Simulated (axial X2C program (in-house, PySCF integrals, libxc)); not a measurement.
# Nuclear properties of NhO⁺

Computed with an in-house all-electron X2C program for linear molecules (integrals from PySCF): two-component X2C with atomic mean-field Coulomb and Gaunt terms, Gaussian nuclei, basis Nh dyall-cv3z, O dyall-av3z with contracted cores.

R = 3.185 Å (near the PBE0 minimum at charge 1 of the determinant lowest at the starting distance; the state shown can have its own minimum elsewhere).

Input and command:
```json
{"zs": [113, 8], "q": 1, "bas": ["dyall-cv3z", "dyall-av3z"], "r0": 1.93, "levels": ["PBE0", "HF", "PBE50", "TPSSh", "BHandHLYP"], "nst": 3}
```
```bash
python soeom_b.py task.json out
```

Keys: zs atomic numbers; q charge; bas basis sets; r0 starting distance in Å; levels methods; nst determinants followed.

Determinant lowest in the PBE0 search, Ω = 1 (⟨Sz⟩ = 1.00, ⟨Lz⟩ = 0.00 at PBE0), spin on the atoms Nh 0.00, O 1.01:

```json
{"level": "PBE0", "Eeff magnitude (GV/cm)": "35", "Ws magnitude Nh (kHz)": "89.7", "A∥/gI Nh (MHz)": "-266", "qzz Nh (a.u.)": "-1.77", "A∥/gI O (MHz)": "-198", "qzz O (a.u.)": "-3.40"}
{"level": "HF", "Eeff magnitude (GV/cm)": "57.5", "Ws magnitude Nh (kHz)": "148", "A∥/gI Nh (MHz)": "-137", "qzz Nh (a.u.)": "-0.95", "A∥/gI O (MHz)": "-124", "qzz O (a.u.)": "-3.36"}
{"level": "PBE50", "Eeff magnitude (GV/cm)": "33.3", "Ws magnitude Nh (kHz)": "85.5", "A∥/gI Nh (MHz)": "-170", "qzz Nh (a.u.)": "-1.31", "A∥/gI O (MHz)": "-182", "qzz O (a.u.)": "-3.41"}
{"level": "TPSSh", "Eeff magnitude (GV/cm)": "28.8", "Ws magnitude Nh (kHz)": "73.6", "A∥/gI Nh (MHz)": "-282", "qzz Nh (a.u.)": "-2.02", "A∥/gI O (MHz)": "-205", "qzz O (a.u.)": "-3.39"}
{"level": "BHandHLYP", "Eeff magnitude (GV/cm)": "33.6", "Ws magnitude Nh (kHz)": "86.5", "A∥/gI Nh (MHz)": "-172", "qzz Nh (a.u.)": "-1.32", "A∥/gI O (MHz)": "-155", "qzz O (a.u.)": "-3.45"}
```

Eeff is the effective electric field on the electron electric dipole moment in this Ω state and Ws the scalar–pseudoscalar constant of the nucleus named (defined with the proton number Z and per Ω); A∥ (defined per Ω) follows by multiplying with gI = μI/(I μN); qzz is the electric field gradient, eQq0 = 234.96 MHz × Q/barn × qzz. The operators were transformed with the bare-nucleus X2C matrices; with these basis sets, hyperfine constants and field gradients can be off by tens of per cent, and where levels differ in sign neither size nor sign is settled.

Problem. With gI(17O) = -0.7575, Q(17O) = -0.02558 barn (g factors from the IAEA table of nuclear moments by Stone; Q from Pyykkö, Mol. Phys. 2018), turn the PBE0 values of the first state into constants in MHz.

Solution. A∥(17O) = -198 × -0.7575 = 150 MHz; eQq0(17O) = 234.96 × (-0.02558) × (-3.40) = 20.4 MHz.

Each state is one determinant with collinear spin, which with several unpaired electrons need not be a pure state. Unrestricted Hartree–Fock can overshoot spin polarisation at the nuclei. With several open shells hyperfine constants can be off by a factor of several. Open-shell Ω = 0 determinants with evenly filled partner blocks cannot be reached by this program, so the Ω shown need not be the lowest component. States lie within half an eV, so the first need not be the ground state. Further determinants of the search, some of them spin-mixed, are not shown. Where a field gradient or hyperfine factor spreads by more than a factor of two over the levels, a constant derived from it is not to be relied on.

Cost: the calculation behind this (2 atoms in its input) took 13 s of wall time on one thread of Arm Neoverse N1. The host was shared, so the time is rough.
